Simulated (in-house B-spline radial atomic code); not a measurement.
Spin-orbit splittings of orbital energies (j = l + 1/2 less j = l - 1/2) and ratios of mean radii (lower j over upper j) along the 38-electron series, configuration [Kr] 4d2. Computed with a radial B-spline atomic code at the basis-set limit: Dirac-Hartree-Fock, average of the configuration, finite nuclei.

```json
{"ion": "Ir39+", "Z": "77", "splitting of 2p (eV)": "1631.27", "radius ratio of 2p": "0.87952", "splitting of 3d (eV)": "79.752", "radius ratio of 3d": "0.9745", "splitting of 4d (eV)": "23.838", "radius ratio of 4d": "0.9844"}
{"ion": "Pt40+", "Z": "78", "splitting of 2p (eV)": "1732.87", "radius ratio of 2p": "0.87599", "splitting of 3d (eV)": "84.888", "radius ratio of 3d": "0.97381", "splitting of 4d (eV)": "25.568", "radius ratio of 4d": "0.98399"}
{"ion": "Au41+", "Z": "79", "splitting of 2p (eV)": "?", "radius ratio of 2p": "?", "splitting of 3d (eV)": "?", "radius ratio of 3d": "?", "splitting of 4d (eV)": "?", "radius ratio of 4d": "?"}
{"ion": "Hg42+", "Z": "80", "splitting of 2p (eV)": "1952.13", "radius ratio of 2p": "0.86872", "splitting of 3d (eV)": "95.913", "radius ratio of 3d": "0.97241", "splitting of 4d (eV)": "29.307", "radius ratio of 4d": "0.98314"}
{"ion": "Tl43+", "Z": "81", "splitting of 2p (eV)": "2070.29", "radius ratio of 2p": "0.86498", "splitting of 3d (eV)": "101.82", "radius ratio of 3d": "0.97169", "splitting of 4d (eV)": "31.323", "radius ratio of 4d": "0.9827"}
{"ion": "Pb44+", "Z": "82", "splitting of 2p (eV)": "2194.48", "radius ratio of 2p": "0.86116", "splitting of 3d (eV)": "107.99", "radius ratio of 3d": "0.97096", "splitting of 4d (eV)": "33.441", "radius ratio of 4d": "0.98226"}
{"ion": "Bi45+", "Z": "83", "splitting of 2p (eV)": "?", "radius ratio of 2p": "?", "splitting of 3d (eV)": "?", "radius ratio of 3d": "?", "splitting of 4d (eV)": "?", "radius ratio of 4d": "?"}
{"ion": "Po46+", "Z": "84", "splitting of 2p (eV)": "2462.07", "radius ratio of 2p": "0.8533", "splitting of 3d (eV)": "121.2", "radius ratio of 3d": "0.96947", "splitting of 4d (eV)": "37.997", "radius ratio of 4d": "0.98135"}
{"ion": "At47+", "Z": "85", "splitting of 2p (eV)": "2606.09", "radius ratio of 2p": "0.84925", "splitting of 3d (eV)": "128.25", "radius ratio of 3d": "0.96871", "splitting of 4d (eV)": "40.442", "radius ratio of 4d": "0.98089"}
```

(1) Fill in the row of Au41+.

(2) Fill in the row of Bi45+.

(3) With what power of Z does the column «splitting of 3d (eV)» change over this range?

Results:

(1) splitting of 2p (eV): 1839.75; radius ratio of 2p: 0.87239; splitting of 3d (eV): 90.272; radius ratio of 3d: 0.97312; splitting of 4d (eV): 27.39; radius ratio of 4d: 0.98356.

(2) splitting of 2p (eV): 2324.98; radius ratio of 2p: 0.85727; splitting of 3d (eV): 114.45; radius ratio of 3d: 0.97022; splitting of 4d (eV): 35.664; radius ratio of 4d: 0.98181.

(3) A fit of the logarithm of its size against log Z from Z = 77 to 85 has slope 4.81. An unscreened hydrogenic electron would give 4 at low Z; screening and relativity both raise the apparent power.

Time and hardware: 9 timed runs behind this took 0.47 to 1.1 s of wall time each (median 0.73 s), on one thread (processor not recorded).
